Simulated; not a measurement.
Two isomers of CH6AlGaO: A = `[OH][GaH][CH2][AlH2]`, B = `[OH][AlH][CH2][GaH2]`.

Computed with an electronic-structure code on PBE0-D4/def2-TZVP structures; ΔE is electronic, products minus reactants. CCSD(T)/CBS adds triple-zeta CCSD(T) − MP2 to the extrapolated MP2 energy (def2 sets, frozen cores). DFT in def2-TZVPP. B3LYP here is the variant with VWN-RPA as its local correlation; programs differ in this. For Ga outer-core shells are correlated without core-valence functions, which leaves a few kJ/mol of doubt a bond. Scalar relativity is left out up to krypton. Each species was taken in one conformer, which may not be the lowest. Close contacts that the SMILES don't draw, and that count in the energies: Ga···O 2.25 Å in `[OH][AlH][CH2][GaH2]`.

Q: Which isomer does CCSD(T)/CBS put lower? Give the gap. (An estimate is asked.)

A: the program gave: B, by 87.1 kJ/mol.

Q: Give E(B) − E(A) in kJ/mol with B3LYP, r2SCAN-D4, HF/def2-TZVPP, PBE-D4, B3LYP-D4, ωB97M-V, MP2/def2-TZVPP. (Best estimate.)

A: The calculation gave: B3LYP -82.1, r2SCAN-D4 -92.5, HF/def2-TZVPP -81.5, PBE-D4 -83.8, B3LYP-D4 -85.8, ωB97M-V -94.5, MP2/def2-TZVPP -89.9. None reverses the order clearly.

Largest T1 diagnostic: 0.014.

In def2-TZVPP, CCSD(T) changes the Hartree–Fock value by −7.7 kJ/mol (the triples alone add −0.1 kJ/mol) and MP2 changes it by −8.4 kJ/mol. The D4 term adds −3.7 kJ/mol with B3LYP and −1.7 kJ/mol with PBE0; it sums over pairs of atoms, weighted by their polarisabilities, and B3LYP, whose exchange is more repulsive, gets the larger term.

Wall times of runs on species here (10 atoms): PBE-D4/def2-TZVPP single point (2 runs), 2.6 to 4.5 s each; r2SCAN-D4/def2-TZVPP single point (2 runs), 6 to 8 s each; wB97M-V/def2-TZVPP single point (2 runs), 13 to 19 s each; CCSD(T)/def2-TZVPP single point (2 runs), 2.1 to 3.2 min each. They ran on 4 threads of Arm Neoverse N1 or Arm Neoverse V2. The hosts were shared with other jobs. The program was a development build.
